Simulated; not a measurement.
**A barrier at the coupled-cluster level**

Start structure (C$_{2}$H$_{7}$BOS, closed shell), relaxed at PBE0-D4/def2-TZVP:

```xyz
12
angstrom
B 0.3292 -0.3020 -0.6879
S 1.2063 -0.7593 -2.2107
O 0.6893 0.8603 -0.0885
C 0.0629 1.3061 1.0963
H 0.1428 0.5634 1.8951
C -0.7880 -1.2577 -0.1394
H 2.0121 0.3148 -2.2510
H -0.9944 1.5280 0.9254
H 0.5672 2.2191 1.4124
H -0.9450 -2.1361 -0.7662
H -0.5382 -1.6064 0.8688
H -1.7442 -0.7299 -0.0543
```

The step: C₂H₇BOS ([CH3][O][B]([CH3])[SH]) → C₂H₅BO ([CH3][B]1[CH2][O]1) + H₂S; bonds formed: B1–C4, S2–H5; bonds broken: B1–S2, C4–H5. Basis: def2-TZVPP and def2-QZVPP; cores frozen in the correlated methods. Extrapolation: Hartree–Fock as exp(−7.88 √X), correlation as X^−2.97. Energies below are by CCSD(T) at an estimated basis limit (MP2 extrapolated from triple and quadruple zeta, plus CCSD(T) − MP2 in triple zeta).

(1) What are the electronic barrier and the energy of the step, from the start structure to the end structure? (An estimate is asked for; the value comes from the calculation.)

The T1 diagnostic stays at or below 0.014.

Answers

(1) The calculation gives: Barrier 3.147 eV; step energy 2.199 eV (uphill); reverse barrier, their difference, 0.949 eV. Barrier and step energy count from the start structure, the reverse barrier from the end structure.

The saddle point: One imaginary mode of 874i cm⁻¹.
```json
{"pair": "B1–C4", "start (Å)": "2.42", "saddle (Å)": "1.61", "end (Å)": "1.51"}
{"pair": "S2–H5", "start (Å)": "4.44", "saddle (Å)": "1.54", "end (Å)": "1.34"}
{"pair": "B1–S2", "start (Å)": "1.82", "saddle (Å)": "2.13", "end (Å)": "3.67"}
{"pair": "C4–H5", "start (Å)": "1.09", "saddle (Å)": "1.70", "end (Å)": "4.01"}
```

Zero-point energy (harmonic, PBE0-D4): ZPE is 2.548 eV at the start and 2.383 eV at the saddle, so the barrier goes from 3.147 to 2.982 eV.

Labels in which every atom is bracketed show which atoms are joined, not bond orders.

For scale, one of the runs: CCSD(T)/def2-TZVPP, 264 basis functions, launched by `dft run in.yaml --threads 8 --pin off --events-out ev --progress --plain --max-ram 19148MiB`. The run took 92 s on 8 CPU threads of an Arm Neoverse V1 (shared host), with 6.6 GiB of host memory at its peak.
